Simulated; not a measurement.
Wavefunction ladder for C$_{2}$H$_{6}$GaNSi, SMILES `C/N=[C]1/[SiH2][GaH]1`

Z-matrix (Å, degrees):
```
C
N 1 1.439
H 1 1.100 2 112.4
H 1 1.093 2 108.8 3 -121.6
H 1 1.093 2 109.3 3 122.1
C 2 1.250 1 121.2 3 1.3
Ga 6 2.056 2 134.8 1 -44.5
Si 6 1.883 2 141.5 1 -172.2
H 7 1.568 6 145.7 2 2.5
H 8 1.493 6 100.7 2 -119.9
H 8 1.499 6 127.7 2 5.2
```

Total charge 0; spin multiplicity 1. Correlated methods include outer-core shells of Ga, which these sets cover unevenly. Scalar relativity is left out up to krypton. All single points use the PBE0-D4/def2-TZVP geometry. Frozen core, restricted reference.

```csv
basis,HF (Eh),MP2 corr.,CCSD corr.,(T),CCSD(T) total
def2-SVP,-2345.29848,-0.74541,-0.78260,-0.03264,-2346.11372
def2-TZVPP,-2345.80156,-0.88124,-0.91268,-0.04608,-2346.76032
def2-QZVPP,-2345.85633,-1.17203,–,–,–
```

Wall times of runs on this molecule (11 atoms): PBE0-D4/def2-SVP single point, 1.7 s; PBE0-D4/def2-TZVP vibrational analysis, 3.5 min. They ran on 4 threads of AMD EPYC 7B13. The hosts were shared, so the times are rough. The program was a development build.
